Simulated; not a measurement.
Values are calculated unless marked as measured or tabulated.
U2+, 90 electrons, occupied as [Rn] 5f4.

Code: a radial shooting solver on a logarithmic mesh with Libxc functionals. Model: Dirac Kohn-Sham, LDA (Slater exchange, Perdew-Wang correlation), spin-unpolarised, spherical densities, point nucleus; open shells fill j = l - 1/2 first.

Energy parts (Ry):
part                        energy
total                  -56136.3307
kinetic                 68874.0136
electron-nucleus      -144969.3998
Hartree                 20887.8249
exchange-correlation     -928.7693

Orbitals (lengths in bohr, moments of r in powers of bohr; <r^-3> diverges for s and p1/2; r(90%) holds 90 % of the orbital's charge):
orbital,occ.,eigenvalue (Ry),<r^4>,<r^-3>,<r>,r(90%),small-component weight
1s1/2,2,-8508.087,1.957e-07,-,0.01364,0.0253,1.28e-01
2s1/2,2,-1589.515,0.00002658,-,0.05652,0.0894,3.00e-02
2p1/2,2,-1532.768,0.00001521,-,0.04577,0.0775,3.02e-02
2p3/2,4,-1251.566,0.00002873,35310,0.05601,0.0911,2.55e-02
3s1/2,2,-401.6218,0.0009464,-,0.1472,0.217,1.03e-02
3p1/2,2,-375.8505,0.0008030,-,0.1383,0.209,1.03e-02
3p3/2,4,-311.0653,0.001276,8753,0.1567,0.235,8.89e-03
3d3/2,4,-270.2558,0.0008077,1559,0.1351,0.210,8.78e-03
3d5/2,6,-257.1094,0.0009223,1200,0.1405,0.217,8.44e-03
4s1/2,2,-102.7023,0.01925,-,0.3201,0.459,3.74e-03
4p1/2,2,-91.10883,0.01961,-,0.3184,0.462,3.64e-03
4p3/2,4,-74.20108,0.02995,2308,0.3552,0.513,3.10e-03
4d3/2,4,-55.73592,0.03144,385.5,0.3518,0.522,2.90e-03
4d5/2,6,-52.62776,0.03535,288.6,0.3628,0.537,2.77e-03
4f5/2,6,-28.33699,0.03782,71.16,0.3522,0.546,2.43e-03
4f7/2,8,-27.52734,0.04004,66.60,0.3576,0.554,2.38e-03
5s1/2,2,-23.31032,0.3490,-,0.6675,0.943,1.21e-03
5p1/2,2,-18.80807,0.4210,-,0.6948,0.990,1.11e-03
5p3/2,4,-14.79176,0.6525,545.4,0.7751,1.10,9.25e-04
5d3/2,4,-8.22599,1.131,74.72,0.8710,1.27,7.29e-04
5d5/2,6,-7.63483,1.292,55.06,0.9000,1.31,6.89e-04
6s1/2,2,-4.25735,8.816,-,1.488,2.12,2.85e-04
6p1/2,2,-2.98160,14.64,-,1.670,2.41,2.24e-04
6p3/2,4,-2.35017,25.28,81.96,1.913,2.76,1.71e-04
5f5/2,4,-1.00461,20.12,5.293,1.530,2.54,2.75e-04
5f7/2,0,-0.94833,23.61,4.757,1.584,2.64,2.60e-04

The highest occupied level is 5f5/2 at -13.668 eV. The density falls to 0.001 e/bohr^3 at r = 3.85 bohr. For comparison, the ionisation energy in NIST's Atomic Spectra Database is 19.8 eV (measured). In exact Kohn-Sham theory the highest level is minus the ionisation energy, but local and semilocal functionals leave it too shallow, through self-interaction and a potential that decays too fast; potentials with the right tail come closer. Summed over all electrons, <r^2> = 58.25 bohr^2, which gives a Langevin (diamagnetic) susceptibility term of -46.1 x 10^-6 cm^3/mol.

Beside tabulated values, note that spin-unpolarised runs miss the spin-polarisation part of the exchange energy of open shells.

Time and hardware: the run behind this took 0.23 s of wall time on one thread (processor not recorded).
